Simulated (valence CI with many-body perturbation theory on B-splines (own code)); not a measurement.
E1 line list for Fr LXXXIII

Level of theory: relativistic CI+MBPT: three valence electrons over a frozen Dirac-Fock core [He], a basis of 11 s, 11 p, 10 d, 8 f, 5 g, 2 h functions for each j, with the one-electron correlation potential Σ1 (screened to all orders), the two-electron term Σ2, the three-electron term Σ3, Breit, model QED; selected single and double excitations, second order for the rest, scaled by the run's own slope (own B-spline code, finite nucleus).

No measured spectrum was set against this ion. As an estimate, large intervals hold to a few tenths of a per cent, small ones and those within an open d or f shell to about a per cent.

Lines 151 to 200 of 589 in falling wavelength, among levels below 1797.5 Ry, chosen from the strongest by gf and those to the six lowest levels. Wavelengths and rates use the calculated energies. Electric multipoles are in the length gauge, E1 and E2 with the static RPA response of the core. Weak lines are less certain than strong ones. Lines between different terms over intervals too small for the method are left out, as are lines whose strength nearly cancels. The highest levels of a list are the least certain.

Levels are named by their leading jj configuration (3d3/2^4 stands for four electrons in 3d with j = 3/2), which in mixed levels can hold well under half, so a name can repeat and another be missing. Letters in brackets count levels of one name in rising energy.

```tsv
λ vac (Å)	Upper	Lower	A (s⁻¹)	S (a.u.)
5.957	(2s 2p1/2 5p3/2) J=5/2	(2s 2p1/2 4d5/2) J=7/2	1.07e+13	6.68e-03
5.862	(2s 2p1/2 5g7/2) J=5/2	(2s 2p1/2 4f7/2) J=5/2	6.24e+12	3.73e-03
5.861	(2s 2p1/2 5g7/2) J=7/2 [b]	(2s 2p1/2 4f7/2) J=7/2 [b]	6.00e+12	4.77e-03
5.860	(2p1/2^2 5g7/2) J=7/2	(2p1/2^2 4f7/2) J=7/2	7.10e+12	5.64e-03
5.860	(2s 2p1/2 5g7/2) J=7/2 [a]	(2s 2p1/2 4f7/2) J=7/2 [a]	7.05e+12	5.60e-03
5.859	(2s^2 5g7/2) J=7/2	(2s^2 4f7/2) J=7/2	7.07e+12	5.61e-03
5.857	(2s 2p1/2 5g7/2) J=9/2	(2s 2p1/2 4f7/2) J=9/2	6.74e+12	6.69e-03
5.824	(2s 2p1/2 5g9/2) J=7/2	(2s 2p1/2 4f7/2) J=5/2	1.89e+14	1.47e-01
5.822	(2s 2p1/2 5g9/2) J=9/2 [b]	(2s 2p1/2 4f7/2) J=7/2 [b]	1.91e+14	1.86e-01
5.822	(2s 2p1/2 5g9/2) J=7/2	(2s 2p1/2 4f7/2) J=7/2 [b]	1.26e+13	9.78e-03
5.821	(2s 2p1/2 5g9/2) J=9/2 [a]	(2s 2p1/2 4f7/2) J=7/2 [a]	2.00e+14	1.95e-01
5.821	(2s^2 5g9/2) J=9/2	(2s^2 4f7/2) J=7/2	2.01e+14	1.95e-01
5.819	(2s 2p1/2 5g9/2) J=11/2	(2s 2p1/2 4f7/2) J=9/2	2.01e+14	2.34e-01
5.819	(2s 2p1/2 5g9/2) J=9/2 [b]	(2s 2p1/2 4f7/2) J=9/2	1.01e+13	9.78e-03
5.779	(2p1/2^2 5f5/2) J=5/2	(2p1/2^2 4d5/2) J=5/2	8.31e+12	4.75e-03
5.770	(2s 2p1/2 5f5/2) J=5/2 [a]	(2s 2p1/2 4d5/2) J=5/2 [a]	8.18e+12	4.65e-03
5.765	(2s 2p1/2 5f5/2) J=7/2	(2s 2p1/2 4d5/2) J=7/2	7.84e+12	5.93e-03
5.761	(2s^2 5f5/2) J=5/2	(2s^2 4d5/2) J=5/2	8.24e+12	4.67e-03
5.736	(2s 2p1/2 5g7/2) J=5/2	(2s 2p1/2 4f5/2) J=3/2	1.76e+14	9.86e-02
5.735	(2s 2p1/2 5g7/2) J=7/2 [b]	(2s 2p1/2 4f5/2) J=5/2 [b]	1.82e+14	1.35e-01
5.735	(2s 2p1/2 5g7/2) J=5/2	(2s 2p1/2 4f5/2) J=5/2 [b]	2.20e+13	1.23e-02
5.734	(2s 2p1/2 5g7/2) J=7/2 [a]	(2s 2p1/2 4f5/2) J=5/2 [a]	1.98e+14	1.47e-01
5.734	(2s^2 5g7/2) J=7/2	(2s^2 4f5/2) J=5/2	1.97e+14	1.47e-01
5.734	(2p1/2^2 5g7/2) J=7/2	(2p1/2^2 4f5/2) J=5/2	1.98e+14	1.48e-01
5.732	(2s 2p1/2 5g7/2) J=9/2	(2s 2p1/2 4f5/2) J=7/2	1.96e+14	1.83e-01
5.732	(2s 2p1/2 5g7/2) J=7/2 [b]	(2s 2p1/2 4f5/2) J=7/2	1.65e+13	1.22e-02
5.715	(2p1/2^2 5f7/2) J=7/2	(2p1/2^2 4d5/2) J=5/2	1.22e+14	9.03e-02
5.713	(2s 2p1/2 5f7/2) J=5/2	(2s 2p1/2 4d5/2) J=3/2	1.09e+14	6.01e-02
5.710	(2s 2p1/2 5f7/2) J=7/2 [b]	(2s 2p1/2 4d5/2) J=5/2 [b]	1.12e+14	8.21e-02
5.709	(2s 2p1/2 5f7/2) J=5/2	(2s 2p1/2 4d5/2) J=5/2 [b]	1.31e+13	7.21e-03
5.706	(2s 2p1/2 5f7/2) J=7/2 [a]	(2s 2p1/2 4d5/2) J=5/2 [a]	1.21e+14	8.88e-02
5.701	(2s 2p1/2 5f7/2) J=9/2	(2s 2p1/2 4d5/2) J=7/2	1.22e+14	1.12e-01
5.699	(2s 2p1/2 5f7/2) J=7/2 [b]	(2s 2p1/2 4d5/2) J=7/2	9.86e+12	7.21e-03
5.698	(2s^2 5f7/2) J=7/2	(2s^2 4d5/2) J=5/2	1.22e+14	8.91e-02
5.604	(2p1/2^2 5d3/2) J=3/2	(2p1/2^2 4p3/2) J=3/2	1.25e+13	4.34e-03
5.596	(2s 2p1/2 5d3/2) J=5/2	(2s 2p1/2 4p3/2) J=5/2	1.10e+13	5.72e-03
5.594	(2s 2p1/2 5d3/2) J=3/2 [a]	(2s 2p1/2 4p3/2) J=3/2 [a]	1.23e+13	4.25e-03
5.585	(2s^2 5d3/2) J=3/2	(2s^2 4p3/2) J=3/2	1.23e+13	4.23e-03
5.528	(2s 2p1/2 5f5/2) J=3/2	(2s 2p1/2 4d3/2) J=1/2	8.23e+13	2.74e-02
5.517	(2s 2p1/2 5f5/2) J=5/2 [b]	(2s 2p1/2 4d3/2) J=3/2 [b]	9.46e+13	4.70e-02
5.516	(2s 2p1/2 5f5/2) J=3/2	(2s 2p1/2 4d3/2) J=3/2 [b]	2.82e+13	9.33e-03
5.513	(2p1/2^2 5f5/2) J=5/2	(2p1/2^2 4d3/2) J=3/2	1.16e+14	5.74e-02
5.508	(2s 2p1/2 5f5/2) J=5/2 [a]	(2s 2p1/2 4d3/2) J=3/2 [a]	1.13e+14	5.60e-02
5.507	(2s^2 5f5/2) J=5/2	(2s^2 4d3/2) J=3/2	1.15e+14	5.70e-02
5.503	(2s 2p1/2 5f5/2) J=7/2	(2s 2p1/2 4d3/2) J=5/2	1.14e+14	7.51e-02
5.501	(2s 2p1/2 5f5/2) J=5/2 [b]	(2s 2p1/2 4d3/2) J=5/2	1.92e+13	9.47e-03
5.475	(2s 2p1/2 5d5/2) J=3/2	(2s 2p1/2 4p3/2) J=1/2	4.67e+13	1.51e-02
5.471	(2p1/2^2 5d5/2) J=5/2	(2p1/2^2 4p3/2) J=3/2	6.69e+13	3.25e-02
5.465	(2s 2p1/2 5d5/2) J=7/2	(2s 2p1/2 4p3/2) J=5/2	6.71e+13	4.33e-02
5.464	(2s 2p1/2 5d5/2) J=5/2 [b]	(2s 2p1/2 4p3/2) J=3/2 [b]	5.69e+13	2.75e-02
```

Cost: the run behind this needed 94 s on one thread of Arm Neoverse V1. The host was shared with other jobs, which can slow a run.
